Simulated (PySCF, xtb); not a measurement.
1,2-dichlorocyclobutene (C₄H₄Cl₂), SMILES ClC1=C(Cl)CC1. Atoms are numbered in the order given.

```xyz
10

Cl    -1.8672     0.0000     0.9726
C     -0.6722     0.0000    -0.2566
C      0.6722     0.0000    -0.2566
Cl     1.8672     0.0000     0.9726
C      0.7859     0.0000    -1.7655
C     -0.7859     0.0000    -1.7655
H      1.2475     0.9002    -2.2011
H      1.2475    -0.9002    -2.2011
H     -1.2475    -0.9002    -2.2011
H     -1.2475     0.9002    -2.2011
```
Charge 0, spin multiplicity 1.

Geometry: B3LYP-D3(BJ)/def2-SVP.

Level of theory: C-PCM-B3LYP/def2-SVP (PySCF).

The values are the electrostatic part of the solvation free energy, E(continuum) − E(gas) at the gas-phase geometry, in a cavity of scaled van der Waals radii (PySCF's table); cavitation and dispersion terms are not included. In vacuum the orbital gap is 6.48 eV. The dipole moment in vacuum is 1.87 D.

Q: Estimate the values in water (ε = 78.36), dimethylsulfoxide (ε = 46.83), n-hexane (ε = 1.88). (Estimate from the structure and the level; the computed values follow.)

A: 
| solvent | ε | ΔG(elec) (kcal/mol) | dipole (D) | gap (eV) |
|---|---|---|---|---|
| water | 78.36 | -1.8 | 2.51 | 6.53 |
| dimethylsulfoxide | 46.83 | -1.8 | 2.51 | 6.53 |
| n-hexane | 1.88 | -0.8 | 2.13 | 6.50 |

For comparison, GFN2-xTB/ALPB(water) (xtb, at the GFN2-xTB geometry, all terms of that model) gives -3.0 kcal/mol.
